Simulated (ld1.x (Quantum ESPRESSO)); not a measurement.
## Pseudopotential generation for Ru: PAW, LDA (PZ), scalar-relativistic.

ld1.x (Quantum ESPRESSO) 7.5 input, shortened:

```
&input
   title='Ru', zed=44., rel=1, dft='PZ', iswitch=3,
   config='[Kr] 4d7 5s1 5p0'
 /
 &inputp
   pseudotype=3, lpaw=.true., tm=.true., lloc=-2, rcloc=1.15,
   nlcc=.true.,
   which_augfun='BG', rmatch_augfun=1.10
 /
6
4S  1  0   2.00   0.00  1.30  1.50  0.0
5S  2  0   1.00   0.00  1.30  1.50  0.0
4P  2  1   6.00   0.00  1.50  1.85  0.0
5P  3  1   0.00   0.00  1.50  1.85  0.0
4D  3  2   7.00   0.00  2.05  2.25  0.0
4D  3  2   0.00   0.90  2.05  2.25  0.0
 &test
   configts(1)='4s2 4p6 4d7 5s1 5p0'
 /
```

Results:

| Property | Result |
| --- | --- |
| Configuration tests | test run stopped at test 1 of 9 (negative rho) |
| Lowest eigenvalue of the overlap operator | -2.64 (d channel); it is negative, so in a basis up to 400 Ry S is not positive definite and the file is unfit for use |

The ghost test of this file was not conclusive. Its overlap operator is not positive definite in a basis up to 400 Ry (lowest eigenvalue p -0.04, d -2.64), so the file is unfit for use: the generalised eigenproblem breaks down once the basis is large enough, and its test numbers describe a broken file.

Generation and tests took about 1 s on one core of a shared server CPU.
